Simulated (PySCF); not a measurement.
CH7BN2O, SMILES CNB(N)O. Atoms are numbered in the order given.

```xyz
12

C      1.9243    -0.0149     0.4724
N      0.7805    -0.5430    -0.2162
B     -0.5445    -0.0123    -0.1513
N     -0.8457     1.1503     0.6037
O     -1.5978    -0.6305    -0.7988
H      2.6473    -0.8081     0.7250
H      1.6106     0.4360     1.4270
H      2.4761     0.7619    -0.0943
H      0.9965    -1.2378    -0.9185
H     -1.7950     1.4887     0.6599
H     -0.1527     1.8048     0.9308
H     -1.3680    -1.5015    -1.1291
```

Geometry: PBE0-D3(BJ)/def2-SVP. The structure was generated by enumeration, and PubChem lists no compound with its InChIKey, so it may never have been made. One conformer was computed; it need not be the lowest.

These are PBE/def2-TZVP (PySCF) values and carry that method's errors.

Atomic charges (e):

| atom | Mulliken | meta-Löwdin | Löwdin |
|---|---|---|---|
| C1 | … | -0.24 | -0.34 |
| N2 | -0.33 | -0.36 | 0.11 |
| B3 | 0.30 | 0.29 | -1.04 |
| N4 | -0.53 | -0.51 | 0.03 |
| O5 | … | -0.54 | 0.17 |
| H6 | 0.12 | 0.11 | 0.11 |
| H7 | 0.12 | 0.11 | 0.12 |
| H8 | 0.12 | 0.10 | 0.11 |
| H9 | … | 0.22 | 0.18 |
| H10 | … | 0.24 | 0.18 |
| H11 | … | 0.23 | 0.17 |
| H12 | 0.29 | 0.34 | 0.19 |

Task: Some entries are withheld; supply them. (Estimate from the structure and the level; the computed values follow.)

Result: 
- C1, Mulliken: -0.28
- O5, Mulliken: -0.43
- H9, Mulliken: 0.19
- H10, Mulliken: 0.23
- H11, Mulliken: 0.22

Task: Give the Mayer and Wiberg (Löwdin basis) orders of the bonds. (Estimate from the structure and the level; the computed values follow.)

Result: 
```
bond    Mayer  Wiberg
------  -----  ------
C1–N2    0.98    1.37
N2–B3    1.23    1.60
B3–N4    1.24    1.75
B3–O5    1.27    1.91
C1–H6    0.97    0.92
C1–H7    0.97    0.91
C1–H8    0.96    0.93
N2–H9    0.93    0.85
N4–H10   0.92    0.90
N4–H11   0.92    0.91
O5–H12   0.89    0.96
```
